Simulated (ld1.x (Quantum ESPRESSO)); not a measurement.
# Lu: RRKJ pseudisation with LDA (PZ), scalar-relativistic reference atom.

ld1.x (Quantum ESPRESSO) 7.5 input, shortened:

```
&input
   title='Lu', zed=71., rel=1, dft='PZ', iswitch=3,
   config='[Xe] 4f13 5d2 6s2 6p0'
 /
 &inputp
   pseudotype=2, tm=.false., rho0=0.001, lloc=0,
   nlcc=.false.
 /
4
5P  2  1   6.00   0.00  1.55  1.55  0.0
5D  3  2   2.00   0.00  2.30  2.30  0.0
4F  4  3  13.00   0.00  1.15  1.15  0.0
5S  1  0   2.00   0.00  1.35  1.35  0.0
 &test
   configts(1)='4f13 5s2 5p6 5d2 6s2 6p0'
 /
```

Occupied shells without a wave of their own: 6s. They enter only through the test configuration that unscreens the potential.

All-electron outer shells of the reference configuration (LDA (PZ), scalar-relativistic, ld1.x):

```json
{"shell": "4p", "level (eV)": "-365.87", "outermost node (bohr)": "0.25", "outermost maximum (bohr)": "0.47"}
{"shell": "4d", "level (eV)": "-199.84", "outermost node (bohr)": "0.23", "outermost maximum (bohr)": "0.48"}
{"shell": "5s", "level (eV)": "-65.33", "outermost node (bohr)": "0.57", "outermost maximum (bohr)": "1.04"}
{"shell": "5p", "level (eV)": "-35.00", "outermost node (bohr)": "0.61", "outermost maximum (bohr)": "1.18"}
{"shell": "4f", "level (eV)": "-16.98", "outermost node (bohr)": "–", "outermost maximum (bohr)": "0.47"}
{"shell": "6s", "level (eV)": "-5.17", "outermost node (bohr)": "1.39", "outermost maximum (bohr)": "2.93"}
{"shell": "5d", "level (eV)": "-2.99", "outermost node (bohr)": "0.68", "outermost maximum (bohr)": "1.71"}
{"shell": "6p", "level (eV)": "-1.46", "outermost node (bohr)": "1.68", "outermost maximum (bohr)": "4.11"}
```

Results:

```
Cutoffs needed      : 230 Ry and over 300 Ry (the cutoffs (Ry, on a coarse ladder) from which the occupation-weighted sum of valence levels, in a spherical-Bessel basis at the reference potential, stays within 10 and 1 mRy of its value at 400 Ry)
Ghost test          : no extra level below or beside the all-electron valence levels (p, d, f, s tested) (spherical-Bessel basis up to 400 Ry, 20 bohr box)
Configuration tests : no test is counted, since the test run did not reproduce the reference configuration
```

Generation and tests took about 13 s on one core of a shared server CPU.
